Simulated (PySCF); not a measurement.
**Radial density of Md⁺ (mendelevium, charge +1)**

revPBE, [Rn] 5f13 6d1, one real determinant (an excited configuration). Computed with PySCF 2.14 in cc-pVDZ-X2C (9s8p6d4f1g, 100 functions), with scalar relativity by spin-free X2C-1e.

```
r (bohr)  4πr²ρ (e/bohr)  4πr²(ρα − ρβ)
  0.0111           138.3        -0.0002
  0.0187           140.0        -0.0002
  0.0314           200.0         0.0013
  0.0529           172.2         0.0106
  0.0889           189.0         0.0508
   0.150           147.2         0.2214
   0.252           150.3         0.2390
   0.423           61.85         0.0862
   0.712           47.41         1.0603
    1.20           18.98         0.7480
    2.01           4.623         0.4528
    3.39          0.4586         0.2502
    5.70         0.05528         0.0540
    9.58       0.0005610         0.0005
```

Densities and radii are taken from the X2C orbitals without a picture-change correction, which distorts them close to the nucleus.

⟨L²⟩ = 18.00 against 30 for a pure H term, so this real determinant mixes terms. Spin-orbit coupling, absent here, splits the open shell strongly.
